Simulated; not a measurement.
`BC(O)[SiH2]C` + `BN` → `BN[SiH2]C` + `BCO`  (ligand exchange at the Si–C bond)

Calculated with an electronic-structure code (gas phase, PBE0-D4/def2-TZVP geometries, no zero-point term in ΔE). CBS: MP2 limit from def2 TZ/QZ plus the TZ coupled-cluster correction, frozen cores. This one scheme is used for every species. DFT in def2-TZVPP. B3LYP here is the variant with VWN-RPA as its local correlation; programs differ in this. One conformer a species, not always the lowest. Close contacts that the SMILES don't draw, and that count in the energies: O···B 1.68 Å in `BCO`.

```tsv
level	ΔE (kcal/mol)	difference from CCSD(T)/CBS
PBE-D4	-7.0	2.9
B3LYP-D4	-7.8	2.1
ωB97X-V	-9.5	0.4
B2PLYP	-10.1	-0.2
PBE	-7.7	2.2
PBE0	-8.5	1.4
B3LYP	-8.9	1.0
HF/def2-TZVPP	-9.5	0.4
MP2/def2-TZVPP	-11.5	-1.6
SCS-MP2/def2-TZVPP	-11.8	-1.9
CCSD(T)/def2-TZVPP	-10.6	-0.7
MP2/def2-QZVPP	-11.2	-1.3
SCS-MP2/def2-QZVPP	-11.4	-1.5
HF/CBS(def2)	-9.5	0.4
MP2/CBS(def2)	-10.9	-1.0
CCSD/CBS(def2)	-9.8	0.1
CCSD(T)/CBS	-9.9	0
```

Largest T1 diagnostic among the species: 0.012.

In def2-TZVPP, CCSD(T) changes the Hartree–Fock value by −1.1 kcal/mol (the triples alone add −0.1 kcal/mol) and MP2 changes it by −2.0 kcal/mol. From PBE to PBE0 (25 % exact exchange), in def2-TZVPP and without D4, ΔE moves by −0.8 kcal/mol. The D4 term adds +1.1 kcal/mol with B3LYP and +0.7 kcal/mol with PBE0; it sums over pairs of atoms, weighted by their polarisabilities, and B3LYP, whose exchange is more repulsive, gets the larger term.

CCSD(T)/CBS has its own doubt, a few kJ/mol and more with outer-core shells, so smaller differences from it don't rank the levels.

Wall times of runs on species here (6 to 14 atoms): PBE-D4/def2-TZVPP single point (4 runs), 0.7 to 4.6 s each on 2 to 4 threads; PBE0-D4/def2-TZVP vibrational analysis (3 runs), 9 s to 3.8 min each on 2 threads. They ran on Arm Neoverse V1 or Arm Neoverse V2 (where recorded). Some hosts were shared with other jobs. The program was a development build.
